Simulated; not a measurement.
Fractional charge and spin in the 6s shell of francium: the spin-up occupation runs from 0 to 1 and the spin-down occupation from 0 to 1; the fullest corner is Fr2+, [Xe] 4f14 5d10 6p(up 2.5, down 2.5) 6s(up 1, down 1). Calculated with a radial shooting solver on a logarithmic mesh with Libxc functionals: scalar-relativistic Kohn-Sham, PBEsol, spin-polarised, spherical densities, point nucleus. Energy (eV) above the fullest corner. The planes named below are the two flat planes that join the four corners, with an edge along up + down = one added electron.

| down \ up | 0 | 0.25 | 0.5 | 0.75 | 1 |
|---|---|---|---|---|---|
| 0 | 111.654 | 95.012 | 79.123 | 63.980 | 49.577 |
| 0.25 | 95.012 | 79.178 | 64.087 | 49.735 | 36.113 |
| 0.5 | 79.123 | 64.087 | 49.787 | 36.216 | 23.368 |
| 0.75 | 63.980 | 49.735 | 36.216 | 23.418 | 11.333 |
| 1 | 49.577 | 36.113 | 23.368 | 11.333 | 0.000 |

Corners above the fullest one (they belong to Fr3+ and the next ion): (up 1, down 0) 49.577 eV, (up 0, down 1) 49.577 eV, (up 0, down 0) 111.65 eV. With half an added electron in each spin the energy lies 0.210 eV from the planes, and with half an added electron in spin up alone -1.493 eV. The planes are only a guide here: the flat-plane condition holds for ground states with one frontier orbital, while this shell lies below other occupied shells, so the corners above the fullest one are inner-hole states and not the ground states of those ions.

Run times: 15 timed runs behind this took 0.27 to 3.7 s of wall time each (median 0.28 s), on one thread (processor not recorded).
